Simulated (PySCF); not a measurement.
**Telling isomers of C7H11NSi apart by NMR**

- NMR shieldings at PBE0/pcSseg-1/GIAO
- structure optimised with GFN2-xTB
- code: PySCF 2.14
- one averaged value for each set of equivalent atoms, one conformer, no relativistic terms, in vacuum

Shifts are taken against calculated references (same method and geometry level): TMS for 1H (σref 31.72) and 13C (σref 186.93). Where no couplings were computed, multiplicities follow the n + 1 count of equivalent neighbours, and m marks all less simple cases (inequivalent or close neighbours, rings, F or P nearby). Shifts are as computed. Against solution values, carbons near 30 ppm lie about +3 ppm off and those near 130 ppm about +5 ppm. Of 1211 compounds with measured shifts, 218 miss one by over three times the rms of a fit or turn the order of signals round; such compounds aren't used in these exercises. OH and NH positions are gas-phase values without hydrogen bonding to other molecules.

(1) Tabulate the signals of `N#C[C@H]1C[Si@H](C2CC2)C1`, `C=C(C)[C@@H]1C[SiH2][C@H]1C#N`, `C=CC[Si@H]1C[C@@H](C#N)C1`, `C1=N[C@H]2[SiH2]CCCC2=C1`, `[H]/N=C(\CC#C[SiH3])C1CC1` and their relative energies.

(2) What is the quickest way to tell C=C(C)[C@@H]1C[SiH2][C@H]1C#N from C1=N[C@H]2[SiH2]CCCC2=C1?

(3) What is the quickest way to tell C1=N[C@H]2[SiH2]CCCC2=C1 from [H]/N=C(\CC#C[SiH3])C1CC1?

(4) What is the quickest way to tell N#C[C@H]1C[Si@H](C2CC2)C1 from [H]/N=C(\CC#C[SiH3])C1CC1?

## Answers

(1) 
```tsv
SMILES	carbon types	δC	δH	E rel. (kcal/mol)
N#C[C@H]1C[Si@H](C2CC2)C1	1×C 2×CH 4×CH2	129.6, 18.8, 18.7, 2.9, -3.1	5.36 (m, 1H), 2.85 (m, 1H), 1.80 (m, 2H), 1.71 (m, 2H), 0.78 (m, 2H), 0.30 (m, 2H), -0.08 (m, 1H)	29.1
C=C(C)[C@@H]1C[SiH2][C@H]1C#N	2×C 2×CH 2×CH2 1×CH3	155.6, 126.8, 119.1, 50.5, 19.5, 16.9, 11.6	5.31 (br s, 1H), 5.12 (br s, 1H), 4.98 (m, 1H), 4.89 (m, 1H), 3.48 (m, 1H), 2.03 (m, 1H), 1.99 (s, 3H), 1.96 (m, 1H), 1.51 (m, 1H)	31.7
C=CC[Si@H]1C[C@@H](C#N)C1	1×C 2×CH 4×CH2	139.0, 129.3, 122.1, 28.7, 21.7, 17.5	6.00 (m, 1H), 5.48 (m, 1H), 5.26 (m, 1H), 4.82 (m, 1H), 2.89 (m, 1H), 2.10 (m, 2H), 1.89 (m, 2H), 1.80 (m, 2H)	26.1
C1=N[C@H]2[SiH2]CCCC2=C1	1×C 3×CH 3×CH2	176.9, 166.9, 127.5, 80.2, 34.0, 33.4, 11.7	8.17 (d, 1H), 6.66 (d, 1H), 5.02 (m, 1H), 4.70 (m, 1H), 3.25 (m, 1H), 2.76 (m, 1H), 2.33 (m, 1H), 2.30 (m, 1H), 1.16 (m, 1H), 0.80 (m, 1H), 0.64 (m, 1H)	0.0
[H]/N=C(\CC#C[SiH3])C1CC1	3×C 1×CH 3×CH2	181.9, 113.2, 83.9, 40.0, 18.1, 16.3	9.59 (br s, 1H), 4.27 (s, 3H), 3.28 (s, 2H), 1.75 (m, 1H), 1.14 (m, 2H), 0.91 (m, 2H)	60.8
```

Energies are electronic energies at PBE0/pcSseg-1 on these geometries, without zero-point or thermal terms, each for the one conformer computed, which needn't be the lowest.

(2) Both give the same number of carbon signals, but DEPT or the intensities differ. The first has a terminal =CH2 carbon at 119.1 ppm, the second a C=N carbon (CH) at 166.9 ppm. Their most deshielded carbons lie at 155.6 and 176.9 ppm. In the proton spectra the most deshielded non-exchanging signals are 5.31 (br s, 1H) and 8.17 (d, 1H).

(3) Count the carbon signals: 7 against 6. The first has a C=N carbon (CH) at 166.9 ppm, the second an alkyne carbon (C) at 113.2 ppm. Their most deshielded carbons lie at 176.9 and 181.9 ppm. In the proton spectra the most deshielded non-exchanging signals are 8.17 (d, 1H) and 4.27 (s, 3H).

(4) Count the carbon signals: 5 against 6. The first has a three-membered-ring carbon (CH) at -3.1 ppm, the second a C=N carbon (C) at 181.9 ppm. Their most deshielded carbons lie at 129.6 and 181.9 ppm. In the proton spectra the most deshielded non-exchanging signals are 5.36 (m, 1H) and 4.27 (s, 3H).

Cost: 5 timed runs behind this (PBE0/pcSseg-1 NMR shielding; inputs of 20 atoms) took 50 s to 2.7 min of wall time each (median 75 s), on one thread of various Arm Neoverse and Intel Xeon processors. The hosts were shared with other jobs.
